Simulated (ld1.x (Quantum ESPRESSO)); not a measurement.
## Scattering properties, RRKJ potential for Mn (Z = 25)

manganese (Mn), norm-conserving RRKJ (Kleinman–Bylander form), made with ld1.x (Quantum ESPRESSO) 7.5 (PBEsol, non-relativistic). Core [Ar], reference 3d5 4s2 4p0. Waves: 4p (bound, empty): rc 2.55 bohr; 3d (bound): rc 1.15 bohr; 4s (bound): rc 2.40 bohr. Local part: the s channel. Core correction: Bessel-smoothed model core inside 0.65 bohr.

The phase is arctan(r·u′/u) with u = r·R(r), unwrapped; energies in Ry, scanned from -3 to 5 Ry. A pole is an energy at which the radial function vanishes at the test radius. The pseudo phase is shifted by a multiple of π to meet the all-electron one at the reference energy, and phase errors are pseudo minus all-electron; the curves can meet again beyond the range given. Levels narrower than the energy grid can be missing from the lists of poles.

| channel | radius (bohr) | reference energy (Ry) | poles, all-electron | poles, pseudo | unbroken range about the reference energy with phases within 0.05 rad | phase error 1 Ry above the reference energy (rad) |
| --- | --- | --- | --- | --- | --- | --- |
| s | 2.75 | -0.37 | 1.32 | 1.24 | below 2.4 | -0.007 |
| p | 2.75 | -0.10 | 2.20 | 2.16 | below 4.9 | -0.005 |
| d | 2.75 | -0.52 | -0.40, 3.74 | -0.40 | below 0.4 | +0.055 |

Phases in the d channel:

```json
{"E (Ry)": "-3.00", "all-electron": "1.364", "pseudo": "1.365"}
{"E (Ry)": "-2.76", "all-electron": "1.356", "pseudo": "1.357"}
{"E (Ry)": "-2.52", "all-electron": "1.346", "pseudo": "1.347"}
{"E (Ry)": "-2.28", "all-electron": "1.334", "pseudo": "1.336"}
{"E (Ry)": "-2.04", "all-electron": "1.320", "pseudo": "1.323"}
{"E (Ry)": "-1.80", "all-electron": "1.303", "pseudo": "1.306"}
{"E (Ry)": "-1.56", "all-electron": "1.280", "pseudo": "1.285"}
{"E (Ry)": "-1.32", "all-electron": "1.249", "pseudo": "1.254"}
{"E (Ry)": "-1.08", "all-electron": "1.198", "pseudo": "1.205"}
{"E (Ry)": "-0.84", "all-electron": "1.078", "pseudo": "1.089"}
{"E (Ry)": "-0.60", "all-electron": "0.074", "pseudo": "0.094"}
{"E (Ry)": "-0.36", "all-electron": "-1.633", "pseudo": "-1.625"}
{"E (Ry)": "-0.12", "all-electron": "-1.800", "pseudo": "-1.784"}
{"E (Ry)": "0.12", "all-electron": "-1.887", "pseudo": "-1.861"}
{"E (Ry)": "0.36", "all-electron": "-1.969", "pseudo": "-1.927"}
{"E (Ry)": "0.60", "all-electron": "-2.071", "pseudo": "-1.999"}
{"E (Ry)": "0.84", "all-electron": "-2.222", "pseudo": "-2.093"}
{"E (Ry)": "1.08", "all-electron": "-2.477", "pseudo": "-2.228"}
{"E (Ry)": "1.32", "all-electron": "-2.932", "pseudo": "-2.439"}
{"E (Ry)": "1.56", "all-electron": "-3.543", "pseudo": "-2.783"}
{"E (Ry)": "1.80", "all-electron": "-4.001", "pseudo": "-3.273"}
{"E (Ry)": "2.04", "all-electron": "-4.257", "pseudo": "-3.743"}
{"E (Ry)": "2.28", "all-electron": "-4.404", "pseudo": "-4.057"}
{"E (Ry)": "2.52", "all-electron": "-4.498", "pseudo": "-4.248"}
{"E (Ry)": "2.76", "all-electron": "-4.563", "pseudo": "-4.369"}
{"E (Ry)": "3.00", "all-electron": "-4.612", "pseudo": "-4.451"}
{"E (Ry)": "3.24", "all-electron": "-4.650", "pseudo": "-4.510"}
{"E (Ry)": "3.48", "all-electron": "-4.682", "pseudo": "-4.555"}
{"E (Ry)": "3.72", "all-electron": "-4.710", "pseudo": "-4.590"}
{"E (Ry)": "3.96", "all-electron": "-4.735", "pseudo": "-4.619"}
{"E (Ry)": "4.20", "all-electron": "-4.759", "pseudo": "-4.643"}
{"E (Ry)": "4.44", "all-electron": "-4.783", "pseudo": "-4.664"}
{"E (Ry)": "4.68", "all-electron": "-4.808", "pseudo": "-4.682"}
{"E (Ry)": "4.92", "all-electron": "-4.835", "pseudo": "-4.699"}
```

Timing: the calculation behind this took 1.7 s of wall time on one thread (processor not recorded).
